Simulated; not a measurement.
Program: an electronic-structure code. Geometries: PBE0-D4/def2-TZVP. ΔE: electronic, gas phase. CBS: MP2 limit from def2 TZ/QZ plus the TZ coupled-cluster correction, frozen cores. This one scheme is used for every species. Functionals use def2-TZVPP. B3LYP here is the variant with VWN-RPA as its local correlation; programs differ in this. Each species was taken in one conformer, which may not be the lowest.

Reaction (substitution at a C–B bond): `COBCS` + NH₃ → `NCS` + `BOC`

`COBCS`:

```xyz
12

C    -0.999    1.900    0.096
O    -0.870    0.541   -0.265
B     0.320   -0.085   -0.280
C     0.361   -1.629   -0.531
S     0.635   -2.293    1.150
H    -0.021    2.370    0.233
H    -1.548    2.423   -0.690
H    -1.567    1.969    1.026
H     1.330    0.535   -0.056
H     1.137   -1.995   -1.203
H    -0.604   -2.032   -0.843
H     1.824   -1.706    1.363
```

NH₃:

Cartesian coordinates in Å:
```
N 0.139 0.170 0.176
H 0.401 0.333 -0.788
H 0.323 -0.806 0.374
H -0.863 0.303 0.239
```

`NCS`:

Cartesian coordinates in Å:
```
N -0.149 -0.910 -0.667
C -0.373 0.122 0.318
S 1.064 0.392 1.386
H -0.997 -1.084 -1.196
H 0.573 -0.636 -1.320
H -1.164 -0.208 0.996
H -0.672 1.099 -0.079
H 1.718 1.225 0.562
```

`BOC`:

```xyz
8

B     0.167   -1.032    0.854
O     0.325    0.273    0.597
C    -0.096    0.861   -0.617
H    -0.350   -1.750    0.038
H     0.560   -1.427    1.912
H    -0.552    0.119   -1.279
H    -0.821    1.647   -0.395
H     0.768    1.310   -1.110
```

```json
{"level": "r2SCAN-D4", "ΔE (kJ/mol)": "93.4"}
{"level": "PBE0-D4", "ΔE (kJ/mol)": "90.4"}
{"level": "B2PLYP", "ΔE (kJ/mol)": "86.4"}
{"level": "r2SCAN", "ΔE (kJ/mol)": "92.4"}
{"level": "B3LYP", "ΔE (kJ/mol)": "83.2"}
{"level": "CCSD(T)/def2-TZVPP", "ΔE (kJ/mol)": "89.7"}
{"level": "MP2/def2-QZVPP", "ΔE (kJ/mol)": "93.0"}
{"level": "SCS-MP2/def2-QZVPP", "ΔE (kJ/mol)": "87.0"}
```

What does CCSD(T)/CBS give? (Estimate.)

The calculation gave: +90.2 kJ/mol. The listed levels differ from it by 3.2, 0.2, -3.8, 2.2, -7.0, -0.5, 2.8, -3.2 kJ/mol.

Largest T1 diagnostic among the species: 0.014.

In def2-TZVPP, CCSD(T) changes the Hartree–Fock value by +12.8 kJ/mol (the triples alone add +1.6 kJ/mol) and MP2 changes it by +16.0 kJ/mol. The D4 term adds +3.7 kJ/mol with B3LYP and +2.4 kJ/mol with PBE0; it sums over pairs of atoms, weighted by their polarisabilities, and B3LYP, whose exchange is more repulsive, gets the larger term.

CCSD(T)/CBS has its own doubt, a few kJ/mol and more with outer-core shells, so smaller differences from it don't rank the levels.

Wall times of runs on species here (4 to 12 atoms): PBE0-D4/def2-TZVPP single point (4 runs), 0.46 to 2.1 s each on 2 to 4 threads; r2SCAN-D4/def2-TZVPP single point (4 runs), 1.4 to 3.3 s each on 2 to 4 threads; CCSD(T)/def2-QZVPP single point, 10 s on 2 threads; PBE0-D4/def2-TZVP relaxation (4 runs), 2.4 to 20 s each on 2 to 4 threads; CCSD(T)/def2-TZVPP single point (4 runs), 1.6 to 94 s each on 2 to 4 threads; PBE0-D4/def2-TZVP vibrational analysis (3 runs), 7.5 to 53 s each on 2 to 4 threads. They ran on various AMD EPYC, Arm Neoverse and Intel Xeon processors. The hosts were shared, and the program was a development build.
